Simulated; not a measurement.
Mulliken charges of `[F][Ga]1[NH]C[O]1` from B3LYP/def2-TZVPP (PBE0-D4/def2-TZVP geometry).

```json
{"atom": "F1", "x (Å)": "-2.247", "y (Å)": "-0.428", "z (Å)": "2.111", "charge (e)": "-0.336"}
{"atom": "Ga2", "x (Å)": "-1.029", "y (Å)": "-0.208", "z (Å)": "0.908", "charge (e)": "0.680"}
{"atom": "N3", "x (Å)": "0.747", "y (Å)": "0.077", "z (Å)": "0.574", "charge (e)": "-0.353"}
{"atom": "C4", "x (Å)": "0.439", "y (Å)": "-0.007", "z (Å)": "-0.860", "charge (e)": "0.130"}
{"atom": "O5", "x (Å)": "-0.931", "y (Å)": "-0.377", "z (Å)": "-0.899", "charge (e)": "-0.435"}
{"atom": "H6", "x (Å)": "1.389", "y (Å)": "0.787", "z (Å)": "0.892", "charge (e)": "0.131"}
{"atom": "H7", "x (Å)": "0.599", "y (Å)": "0.947", "z (Å)": "-1.380", "charge (e)": "0.090"}
{"atom": "H8", "x (Å)": "1.034", "y (Å)": "-0.790", "z (Å)": "-1.346", "charge (e)": "0.093"}
```

Problem. By hand: the dipole of these point charges (1 e Å = 4.8032 D).

Solution. Σ q r = (0.586, 0.253, -0.148) e Å, of length 0.655 e Å = 3.15 D.

Problem. How does the dipole of the full density compare? (Best estimate.)

Solution. The calculation gave: (0.375, 0.304, 0.099) e Å, 2.37 D; the point charges give 1.33 times that, at 29° from its direction.

Point charges leave out the atoms' own dipoles, such as those of lone pairs, and Mulliken's split depends on the basis, so the two needn't agree.

B3LYP here is the variant with VWN-RPA as its local correlation; programs differ in this.

Wall-clock times of runs on this molecule (8 atoms): PBE0-D4/def2-TZVPP single point, 2.3 s; PBE0-D4/def2-TZVP relaxation, 29 s; PBE0-D4/def2-TZVP vibrational analysis, 88 s. They ran on 4 threads of AMD EPYC 7B13. The hosts were shared, and the program was a development build.
